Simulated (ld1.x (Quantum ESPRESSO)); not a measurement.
**Logarithmic derivatives: Am, ultrasoft**

| Quantity | Value |
| --- | --- |
| Element | Am (Z = 95) |
| Generator | ld1.x (Quantum ESPRESSO) 7.5 |
| Type | ultrasoft |
| Functional | LDA (PZ) |
| Relativity | fully relativistic |
| Frozen core | [Xe] 4f14 5d10 |
| Valence charge | 17 |
| Reference configuration | 5f7 6s2 6p6 6d0 7s2 7p0 |
| Partial waves | 6s (bound): rcut 1.85, rcutus 2.50 bohr; 7s (bound): rcut 1.85, rcutus 2.50 bohr; 6p (bound): rcut 2.35, rcutus 2.65 bohr; 7p (bound, empty): rcut 2.35, rcutus 2.65 bohr; 6d (bound, empty): rcut 2.75, rcutus 3.25 bohr; 6d channel at 0.65 Ry: rcut 2.75, rcutus 3.25 bohr; 5f (bound): rcut 1.20, rcutus 1.55 bohr; 5f channel at 0.15 Ry: rcut 1.20, rcutus 1.55 bohr |
| Local potential | all-electron potential smoothed inside 1.30 bohr (lloc = -1) |
| Core correction | none |
| Augmentation charge | built from norm-conserving waves at rcut, not smoothed further |

Open shells are filled in proportion to 2j + 1 (rel_dist='average').

The phase is arctan(r·u′/u) with u = r·R(r), unwrapped; energies in Ry, scanned from -6 to 5 Ry. A pole is an energy at which the radial function vanishes at the test radius. The pseudo phase is shifted by a multiple of π to meet the all-electron one at the reference energy, and phase errors are pseudo minus all-electron; the curves can meet again beyond the range given. Levels narrower than the energy grid can be missing from the lists of poles.

| channel | radius (bohr) | reference energy (Ry) | poles, all-electron | poles, pseudo | unbroken range about the reference energy with phases within 0.05 rad | phase error 1 Ry above the reference energy (rad) |
| --- | --- | --- | --- | --- | --- | --- |
| s | 3.54 | -0.30 | -3.72, 1.03 | -3.83, 1.92 | not even at the reference energy | +0.159 |
| p1/2 | 3.54 | -0.11 | -2.27, 1.84 | -2.37, 3.63 | not even at the reference energy | +0.567 |
| p3/2 | 3.54 | -0.06 | -1.43, 2.51 | -1.53, 3.96 | -1.3 to -0.1 | +0.694 |
| d3/2 | 3.54 | -0.12 | 0.39, 4.26 | 0.30, 3.66 | not even at the reference energy | -0.031 |
| d5/2 | 3.54 | -0.09 | 0.49, 4.45 | -3.59, 0.40, 4.12 | not even at the reference energy | -0.028 |
| f5/2 | 3.54 | -0.24 | -0.20, 2.71 | -0.32, 2.61 | not even at the reference energy | -0.095 |
| f7/2 | 3.54 | -0.15 | -0.11, 2.76 | -0.23, 2.66 | not even at the reference energy | -0.117 |

An occupied level of the Bessel-basis test differs from the generator's by 0.12 Ry, so cutoffs and ghosts were not judged. Its overlap operator is not positive definite in a basis up to 400 Ry (lowest eigenvalue s -0.16, p1/2 -0.62, p3/2 -0.56), so the file is unfit for use: the generalised eigenproblem breaks down once the basis is large enough, and its test numbers describe a broken file. The potential misses its own reference levels by up to 1.5 eV, so it is not fit for use.

Phases in the p3/2 channel:

```
E (Ry)  all-electron  pseudo
 -6.00         1.450   1.450
 -5.48         1.444   1.444
 -4.96         1.437   1.436
 -4.44         1.428   1.427
 -3.92         1.417   1.416
 -3.40         1.403   1.401
 -2.88         1.382   1.380
 -2.36         1.348   1.342
 -1.84         1.241   1.175
 -1.32        -1.675  -1.720
 -0.80        -1.821  -1.832
 -0.28        -1.956  -1.940
  0.24        -2.337  -2.170
  0.76        -3.808  -2.969
  1.28        -4.443  -4.103
  1.80        -4.610  -4.441
  2.32        -4.690  -4.568
  2.84        -4.746  -4.634
  3.36        -4.798  -4.676
  3.88        -4.863  -4.708
  4.40        -4.983  -4.734
  4.92        -5.398  -4.758
```

Time and hardware: the calculation behind this took 3.8 s of wall time on one thread (processor not recorded).
